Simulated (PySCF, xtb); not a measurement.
B(Me)(Et)(OH) (C3H9BO), SMILES CCB(C)O.

GFN2-xTB run with xtb 6.7.1 at its own geometry gives an orbital gap of 5.68 eV and a dipole moment of 1.59 D.

Geometry optimised at B3LYP-D3(BJ)/def2-SVP. One conformer was computed; it need not be the lowest.

Task: What does PySCF with PBE/def2-TZVP give? (Estimate from the structure and the level; the computed values follow.)

Result: gap 6.25 eV (levels -6.66 and -0.40 eV), dipole 1.31 D.
